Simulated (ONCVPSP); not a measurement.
PBE ONCV dataset for P, scalar-relativistic all-electron reference.

phosphorus, optimised norm-conserving Vanderbilt (ONCV), made with ONCVPSP 4.0.1 (PBE, scalar-relativistic). Core [Ne], reference 3s1 3p4. Waves: 3s: rc 1.60 bohr, ncon 3, nbas 8, qcut 3.9 1/bohr, 2 projectors, debl 3.7 Ha; 3p: rc 1.70 bohr, ncon 4, nbas 8, qcut 4 1/bohr, 2 projectors, debl 3.7 Ha; d scattering state at 0.22 Ha: rc 1.45 bohr, ncon 3, nbas 6, qcut 6 1/bohr, 2 projectors, debl 2 Ha. Local part: polynomial inside 1.20 bohr (lpopt 5, dvloc0 -1 Ha). Core correction: none.

**Question.** Does the generator finish with these settings?

**Answer.** Yes, a potential is produced and its reference levels are reproduced.

**Question.** Estimate the cutoffs (Ha) at which the residual kinetic energy of the hardest occupied pseudo-wave falls to 1 and 0.1 mHa per electron.

**Answer.** 14 Ha and 72 Ha. The cutoffs count occupied waves only; projector 2 of the s channel, the hardest unoccupied one, needs 39 Ha at the loose tolerance.

**Question.** What does a ghost test show?

**Answer.** No bound ghost flagged; GHOST(+) flagged for s at 130.4 eV.

**Question.** Which valence shell sets the plane-wave cutoff?

**Answer.** 3s: 14 Ha for 1 mHa per electron, against 4 Ha for 3p.

**Question.** Tests: 3s2 3p3; 3s2 3p2; 3s2 3p1; 3s1 3p0. Which has the largest error in its energy relative to the reference configuration, and how large is it?

**Answer.** 3s1 3p0, with +176 meV (all-electron minus pseudo) on +102.09 eV.

Cost: the ONCVPSP run behind this took 3.2 s (wall time) on one thread (processor not recorded).
